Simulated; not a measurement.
Values are calculated unless marked as measured or tabulated.
Neutral moscovium, 115 electrons, occupied as [Rn] 5f14 6d10 7s1 7p3 7d1 (a chosen configuration; the ground configuration is not known). Level of theory: scalar-relativistic Kohn-Sham, exchange-only LDA, spin-polarised, spherical densities, finite nucleus; open shells are filled with parallel spins first (spin-orbit coupling, left out, can overturn this in heavy ions); Fermi nuclear charge, rms radius 6.1 fm (estimated from 0.836 A^(1/3) + 0.57 fm) (a radial shooting solver on a logarithmic mesh with Libxc functionals).

Local quantities along the radius. ELF = 1/(1 + alpha^2) is the electron localisation function; alpha = (tau - tau_W)/tau_unif compares the Pauli kinetic energy density with that of the uniform gas (summed over spins). tau is taken from the large components.

r (bohr),ELF,alpha
0.0005208,1.000,0.01026
0.000621,1.000,0.01168
0.0007405,1.000,0.01344
0.000883,1.000,0.01564
0.001053,1.000,0.01844
0.001256,1.000,0.02208
0.001497,0.999,0.02689
0.001771,0.999,0.03306
0.002112,0.998,0.04198
0.002518,0.997,0.05472
0.003003,0.995,0.07350
0.003581,0.990,0.1021
0.00427,0.979,0.1471
0.005091,0.954,0.2200
0.006071,0.896,0.3399
0.007239,0.778,0.5345
0.008633,0.595,0.8249
0.01029,0.422,1.171
0.01227,0.337,1.402
0.01464,0.359,1.336
0.01745,0.477,1.048
0.02081,0.630,0.7656
0.02482,0.734,0.6024
0.02936,0.756,0.5683
0.03501,0.687,0.6747
0.04174,0.517,0.9667
0.04978,0.365,1.320
0.05936,0.380,1.277
0.07078,0.547,0.9103
0.0844,0.681,0.6847
0.1006,0.662,0.7147
0.12,0.477,1.048
0.1431,0.342,1.388
0.1706,0.472,1.057
0.2035,0.667,0.7073
0.2426,0.683,0.6818
0.2893,0.483,1.035
0.345,0.294,1.549
0.4114,0.455,1.094
0.4866,0.639,0.7512
0.5803,0.614,0.7933
0.692,0.486,1.028
0.8251,0.433,1.144
0.9839,0.510,0.9807
1.173,0.577,0.8562
1.399,0.546,0.9111
1.668,0.464,1.074
1.989,0.420,1.176
2.372,0.463,1.077
2.829,0.545,0.9145
3.373,0.543,0.9181
4.022,0.368,1.309
4.796,0.140,2.475
5.719,0.055,4.130
6.819,0.046,4.567
8.067,0.051,4.306
9.619,0.048,4.467
11.47,0.033,5.375
13.68,0.017,7.521
16.31,0.006,12.43
19.45,0.002,24.80
23.19,0.000,60.94

On this mesh the ELF has minima near r = 0.012, 0.050, 0.14, 0.34, 0.83, 2.0 bohr, which separate the shells, and maxima near 0.029 (0.76), 0.084 (0.68), 0.24 (0.68), 0.49 (0.64), 1.2 (0.58), 2.8 (0.54).

Timing: the calculation behind this took 0.5 s (wall time) on one thread of Arm Neoverse N1. The host was shared with other jobs.
